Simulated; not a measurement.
The numbers below are computed, except where a source is named.
All-electron atom: Cd IV in [Ar] 3d10 4s2 4p(1/2: 2, 3/2: 3) 4d10 (not the ground configuration).

Level of theory: Dirac Kohn-Sham, PBE, spin-unpolarised, spherical densities, finite nucleus; Fermi nuclear charge, rms radius 4.6087 fm (a radial shooting solver on a logarithmic mesh with Libxc functionals).

Energy parts (Ry):
total: -11183.06037
kinetic: 11726.52966
electron-nucleus: -27010.33016
Hartree: 4407.72714
exchange-correlation: -306.98701

Orbitals (lengths in bohr, moments of r in powers of bohr; r(90%) holds 90 % of the orbital's charge):
orbital  occ.  eigenvalue (Ry)  <1/r>  r(90%)
1s1/2       2        -1951.260  50.64  0.0546
2s1/2       2        -292.0151  11.69   0.203
2p1/2       2        -272.0616  11.67   0.182
2p3/2       4        -257.9126  10.94   0.189
3s1/2       2        -56.72189  4.106   0.527
3p1/2       2        -48.72124  4.012   0.526
3p3/2       4        -46.19381  3.833   0.542
3d3/2       4        -32.03117  3.672   0.526
3d5/2       6        -31.51756  3.625   0.531
4s1/2       2        -10.49372  1.591    1.27
4p1/2       2         -7.91040  1.474    1.37
4p3/2       3         -7.47269  1.417    1.41
4d3/2       4         -3.47347  1.129    1.83
4d5/2       6         -3.41543  1.115    1.85

The highest occupied level is 4d5/2 at -46.469 eV. Summed over all electrons, <r^2> = 26.15 bohr^2, which gives a Langevin (diamagnetic) susceptibility term of -20.7 x 10^-6 cm^3/mol. The electron density at the nucleus is 1.595e+05 e/bohr^3. The density falls to 0.001 e/bohr^3 at r = 3.03 bohr.

The calculation behind this took 0.08 s of wall time on one thread (processor not recorded).
